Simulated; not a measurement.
Reactions of C₃H₆Si (`CC#C[SiH3]`).

Calculated with an electronic-structure code (gas phase, PBE0-D4/def2-TZVP geometries, no zero-point term in ΔE). CCSD(T)/CBS is the MP2 limit (def2-TZVPP, def2-QZVPP) plus CCSD(T) − MP2 in def2-TZVPP, frozen cores. This one scheme is used for every species. Functionals use def2-TZVPP. Triplets are unrestricted, without spin–orbit coupling. Elements past krypton have def2 core potentials. For Cd, Se, Sn outer-core shells are correlated without core-valence functions, which leaves a few kJ/mol of doubt a bond. Scalar relativity is left out up to krypton. One conformer a species, not always the lowest.

```tsv
reaction	PBE0-D4 (eV)	CCSD(T)/CBS(def2) (eV)
`CC#C[SiH3]` + `[AlH2][SeH]` → `[AlH2][Se][SiH3]` + `C#CC`	-0.28	-0.27
`CC#C[SiH3]` + `[NH2][SnH2][OH]` → `[OH][SnH2][NH][SiH3]` + `C#CC`	-0.20	-0.27
`CC#C[SiH3]` → `C#C[SiH3]` + `[CH2]` (triplet)	4.84	4.77
`CC#C[SiH3]` + `[OH][Cd][F]` → `[F][Cd][O][SiH3]` + `C#CC`	-0.58	-0.67
`CC#C[SiH3]` + `OCS` → `OCS[SiH3]` + `C#CC`	-0.26	-0.23
```

Largest T1 diagnostic: 0.017, for `[OH][Cd][F]`.

Wall times of runs on species here (3 to 11 atoms): PBE0-D4/def2-TZVPP single point (12 runs), 0.5 to 4.4 s each; CCSD(T)/def2-TZVPP single point (12 runs), 1 s to 3.7 min each. They ran on 2 to 4 threads of various AMD EPYC, Arm Neoverse and Intel Xeon processors (where recorded). Some hosts were shared, and the program was a development build.
